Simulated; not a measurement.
Several starts with the same atoms were relaxed. SF2. Multiplicity 1 throughout.

Method: PBE/def2-TZVP, restricted as run.

|  | start | first stationary point | final structure | point group | ΔE (kcal/mol) |
|---|---|---|---|---|---|
| A | bent 150 | minimum | same bonds, bent, 99° | C2v | 0.0 |
| B | bent 120 | minimum | same bonds, bent, 99° | C2v | 0.0 |
| C | linear | first-order saddle (D∞h; linear; against the end: F–S 1.70 against 1.62 Å; sorted bond angles differing by up to 81°) | same bonds, bent, 99° | C2v | 0.0 |
| D | bent 90 | minimum | same bonds, bent, 99° | C2v | 0.0 |

A symmetric start tends to keep its symmetry and may stop on a saddle point; such points were followed down their imaginary modes. ΔE is the electronic energy of the final structure above the lowest one found. Bonds are judged by distance (1.2 times the sum of covalent radii, 1.32 for bridging hydrogen, 1.5 where pieces are held stiffly; atoms across a flat four-ring of two O, N, S or halogen bridges, and doubly bridged s-block atoms, are not joined). An optimiser finds the nearest stationary point, so a lower structure may exist.
C: Runs at its linear first point give bends that are not degenerate, as for one component of a Π or Δ state.
